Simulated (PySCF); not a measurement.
# Computed data sheet: `C=C/C(C)=C(/Cl)C(=C)CC`

Species: C9H13Cl.
SMILES with atom numbers: `[CH2:1]=[CH:2]/[C:3]([CH3:4])=[C:5](/[Cl:6])[C:7](=[CH2:8])[CH2:9][CH3:10]` (hydrogens: H11, H12 on C1; H13 on C2; H14, H15, H16 on C4; H17, H18 on C8; H19, H20 on C9; H21, H22, H23 on C10)

Some functional groups and rings: C=C double bond and C–Cl bond.

From GFN2-xTB geometry:

- Point group of the GFN2-xTB geometry: C1
- Rotational constants A, B, C of the GFN2-xTB geometry: 1.327, 0.886, 0.674 GHz

PBE0/pcSseg-1 ground state and GIAO shieldings, non-relativistic (PySCF):

* Dipole moment: 1.32 D
* HOMO energy: -6.49 eV
* LUMO energy: -1.06 eV
* HOMO–LUMO gap: 5.43 eV
* Lowest Hirshfeld atomic charge: -0.12 e on C4/C10
* Highest Hirshfeld atomic charge: +0.05 e on H12/H14/H16/H18
* 13C chemical shifts (computed TMS as zero) by class: 162.3 (C7), 146.9 (C5), 142.5 (C2), 137.3 (C3), 125.4 (C8), 119.4 (C1), 39.4 (C9), 19.2 (C10), 16.8 (C4) ppm
* 1H chemical shifts (computed TMS as zero) by class: 6.88 (H13), 5.62 (H18), 5.41 (H17), 5.38 (H11), 5.38 (H12), 2.29 (H19/H20), 2.15 (H14/H15/H16), 1.27 (H21/H22/H23) ppm
* Isotropic shieldings of nuclei other than C and H, by class: 641 (Cl6) ppm
* Mayer bond orders between heavy atoms: C1–C2 1.93, C2–C3 1.14, C3–C4 1.09, C3–C5 1.68, C5–Cl6 1.12, C5–C7 1.01, C7–C8 1.97, C7–C9 1.03, C9–C10 1.05

Monoisotopic mass (most abundant isotopes): 156.0706 u.

 With B = h/(8π²I), that is 505.379 GHz u Å² over I, the principal moments of inertia are 380.7, 570.7 and 749.6 u Å² (most abundant isotopes). The rotational constants make it an asymmetric top with κ = (2B − A − C)/(A − C) = -0.35, nearer the prolate limit (−1). In atomic units the dipole is 0.52 e·bohr (1 au = 2.5417 D).

Isolated species at its GFN2-xTB geometry (one conformer only). NMR classes are plain means over equivalent atoms (diastereotopic ones count apart unless rotation or inversion swaps them), as if these changed places fast; in this geometry the members of some classes differ.

For the NMR shielding job (PBE0/pcSseg-1), hardware: an Arm Neoverse V1 with one thread, on a shared host. Cost: 66 s.

Shape of the structure used: `[CH2:1]=[CH:2]/[C:3]([CH3:4])=[C:5](/[Cl:6])[C:7](=[CH2:8])[CH2:9][CH3:10]`: C1–C2–C3–C4 6°, C3–C5–C7–C8 -107°, C5–C7–C9–C10 74°.
